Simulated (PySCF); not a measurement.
29Si chemical shifts

How the numbers were obtained: coordinates at the GFN2-xTB level, shielding tensors at PBE0/pcSseg-1 (GIAO), in PySCF 2.14 (no solvent model, one conformer, relativity neglected, rapidly exchanging positions averaged).

Shieldings were converted by a linear fit to measured shifts: 29Si: δ = 279.94 − 0.822σ (rms 8.9 ppm, 72 shifts, 25.8 ppm with the 6 outliers that the fit left out vs TMS, solution or neat liquid). Occasional misses reach two or three times the rms, and more in compound classes unlike the fitted ones.

Q: Give the 29Si shifts of `[SiH3]S[SiH2][SiH2]c1cccs1`, `O=C1CC=C([SiH2][SiH3])C1`.

A: 
```json
{"compound": "[SiH3:1][S:2][SiH2:3][SiH2:4][c:5]1[cH:6][cH:7][cH:8][s:9]1", "environment": "Si1: silicon bonded to S, 3 H", "δ (ppm)": "-50.3"}
{"compound": "[SiH3:1][S:2][SiH2:3][SiH2:4][c:5]1[cH:6][cH:7][cH:8][s:9]1", "environment": "Si3: silicon bonded to S, Si, 2 H", "δ (ppm)": "-53.3"}
{"compound": "[SiH3:1][S:2][SiH2:3][SiH2:4][c:5]1[cH:6][cH:7][cH:8][s:9]1", "environment": "Si4: silicon bonded to C, Si, 2 H", "δ (ppm)": "-71.5"}
{"compound": "[O:1]=[C:2]1[CH2:3][CH:4]=[C:5]([SiH2:6][SiH3:7])[CH2:8]1", "environment": "Si6: silicon bonded to C, Si, 2 H", "δ (ppm)": "-73.7"}
{"compound": "[O:1]=[C:2]1[CH2:3][CH:4]=[C:5]([SiH2:6][SiH3:7])[CH2:8]1", "environment": "Si7: silicon bonded to Si, 3 H", "δ (ppm)": "-105.4"}
```

Q: Order these by 29Si shift, lowest first.
A. C=CC1C[SiH2]C1
B. C=C(C)CNC[SiH2]C#N
C. C[Si](C)(C)c1cn[nH]c1
D. P[SiH2]P

A: B (-68.0 ppm, silicon bonded to 2 C, 2 H), D (-54.2 ppm, silicon bonded to 2 P, 2 H), A (-39.8 ppm, silicon bonded to 2 C, 2 H, in a 4-membered ring), C (-17.0 ppm, silicon bonded to 4 C).

Cost: 6 timed runs behind this (PBE0/pcSseg-1 NMR shielding; inputs of 9 to 21 atoms) took 6.2 to 98 s of wall time each (median 35 s), on one thread of various Arm Neoverse processors (where recorded). Some hosts were shared with other jobs.
